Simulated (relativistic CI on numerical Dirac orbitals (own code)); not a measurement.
Radial parameters of Hs LI

Computed by Dirac-Coulomb-Breit CI, KLI orbitals optimised for each configuration, a model potential for QED, unscaled Slater integrals (own radial code, finite nucleus).

Slater integrals F^k, G^k are unscaled and averaged over j, outside the closed core [Ar] 3d10; ζ comes from projecting the Hamiltonian with its Breit term on Σ l·s of the shell.

- 4s2 4p6 4d10 4f12: F^2(4f,4f) = 419780, F^4(4f,4f) = 274600, F^6(4f,4f) = 201140, ζ(4f) = 72187 cm⁻¹; <r>(4f) = 0.2519, <r^2>(4f) = 0.07234 (bohr units).
- 4s2 4p6 4d9 4f13: ζ(4d) = 347090, F^2(4d,4f) = 372520, F^4(4d,4f) = 241630, G^1(4d,4f) = 379820, G^3(4d,4f) = 261920, G^5(4d,4f) = 192400, ζ(4f) = 71791 cm⁻¹; <r>(4d) = 0.2693, <r^2>(4d) = 0.08319, <r>(4f) = 0.2521, <r^2>(4f) = 0.07249 (bohr units).
- 4s2 4p6 4d10 4f11 5s: F^2(4f,4f) = 422130, F^4(4f,4f) = 276230, F^6(4f,4f) = 202360, ζ(4f) = 73105, G^3(4f,5s) = 60743 cm⁻¹; <r>(4f) = 0.2507, <r^2>(4f) = 0.07164, <r>(5s) = 0.4376, <r^2>(5s) = 0.2141 (bohr units).

Averages of the first 10 configurations, taken without configuration mixing, which lowers the lowest level and can move excited configurations by several eV; other configurations of the list can lie among them:

```csv
Configuration,Parity,States,Average energy above the lowest level (eV)
4s2 4p6 4d10 4f12,even,91,31.3
4s2 4p6 4d9 4f13,odd,140,547.7
4s2 4p6 4d10 4f11 5s,odd,728,455.2
4s2 4p6 4d8 4f14,even,45,1068.1
4s2 4p6 4d10 4f10 5s2,even,1001,896.1
4s2 4p5 4d10 4f13,even,84,1175.2
4s2 4p6 4d10 4f11 5p,even,2184,715.6
4s2 4p6 4d10 4f10 5s 5p,odd,12012,1152.1
4s2 4p6 4d9 4f12 5s,even,1820,967.6
4s2 4p4 4d10 4f14,even,15,2320.4
```

Cost: the run behind this needed 2.2 s on one thread (processor not recorded).
